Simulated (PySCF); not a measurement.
An unknown is described by computed data only.

Elements present: C, H, N and S. Monoisotopic mass: 111.0143 u.

- Rotational structure: rotational constants A, B, C: 6.053, 1.607, 1.292 GHz [PBE0-D3(BJ)/def2-SVP]
- Valence photoelectron: vertical ionisation energy: 8.55 eV [ΔSCF CAM-B3LYP/def2-SVPD]
- Triplet: lowest triplet excitation (Tamm–Dancoff): 3.24 eV [TDA CAM-B3LYP/def2-SVPD]
- NMR, other nuclei: isotropic shieldings of nuclei other than C and H, by class: -133 (1 N), 291 (1 S) ppm [GIAO PBE0/pcSseg-1]
- 13C NMR: chemical shifts (computed TMS as zero) by class: 159.8 (1 C), 156.0 (1 C), 133.2 (1 C), 131.9 (1 C), 113.2 (1 C) ppm [GIAO PBE0/pcSseg-1]
- 1H NMR: chemical shifts (computed TMS as zero) by class: 7.65 (1 H), 7.23 (1 H), 7.20 (1 H), 7.12 (1 H), 6.52 (1 H) ppm [GIAO PBE0/pcSseg-1]

Electronic properties: PySCF, gas phase, density fitting. Levels stand in brackets. The structure is a single PBE0-D3(BJ)/def2-SVP conformer in the gas phase; no vibrational or solvent corrections. Each NMR value is the plain mean over a class of atoms that symmetry, rotation or inversion makes alike.

**Question.** Which formula fits the mass and the elements?

**Answer.** C5H5NS (calculated 111.0143). No other formula that holds each of these elements comes within 0.0003 u with a fitting electron parity and a possible valence count.

**Question.** Give a SMILES that accounts for the data.

**Answer.** Numbering: `[CH2:1]=[N:2][c:3]1[cH:4][cH:5][s:6][cH:7]1`. Its formula, C5H5NS, gives 4 degrees of unsaturation: 1 ring and 3 π bonds in the structure found (Kekulé form). 5 carbons fall into 5 classes; from least to most shielded: aromatic carbon bearing nitrogen [C3] (159.8 ppm), imine carbon [C1] (156.0 ppm), aromatic CH next to a ring sulfur [C5] (133.2 ppm), aromatic CH carbon [C4] (131.9 ppm), aromatic CH next to a ring sulfur [C7] (113.2 ppm). Hydrogen classes from least to most shielded: 1 H on an imine carbon, C1 (7.65 ppm), 1 H on an imine carbon, C1 (7.23 ppm), 1 H on an aromatic CH carbon, C4 (7.20 ppm), 1 H on an aromatic CH next to a ring sulfur, C5 (7.12 ppm), 1 H on an aromatic CH next to a ring sulfur, C7 (6.52 ppm). The other shieldings belong to: -133 ppm, imine nitrogen [N2]; 291 ppm, thiophene-type sulfur [S6]. The first electron is taken from the HOMO, whose largest Löwdin shares are 0.20 on an aromatic CH next to a ring sulfur, 0.18 on the aromatic carbon bearing nitrogen, 0.18 on the thiophene-type sulfur and 0.17 on the imine nitrogen. The optimised geometry has point group C1 and is an asymmetric top. Structure: `C=Nc1cscc1`. Computed isomers that give other values at the same levels: `C=Cc1cncs1` (rotational constant A: 5.161 GHz; this holds for the one conformer computed); `NC=C=C=CC=S` (rotational constant A: 3.580 GHz; this holds for the one conformer computed). The assignments are read from this structure; whether some other isomer fits the data as well wasn't checked.

Conformer computed: `[CH2:1]=[N:2][c:3]1[cH:4][cH:5][s:6][cH:7]1`: C1–N2–C3–C4 144°.

Wall times with 12 atoms in the input: PBE0/pcSseg-1 NMR shielding, 11 s; PBE0-D3(BJ)/def2-SVP geometry optimisation (3 runs), 32 to 50 s each; TDDFT CAM-B3LYP/def2-SVPD, 1.8 min. They ran on one thread of AMD EPYC 9R45 or Arm Neoverse V1 (where recorded). The times give a sense of scale, and aren't a controlled comparison. Some hosts were shared with other jobs, which can slow a run.
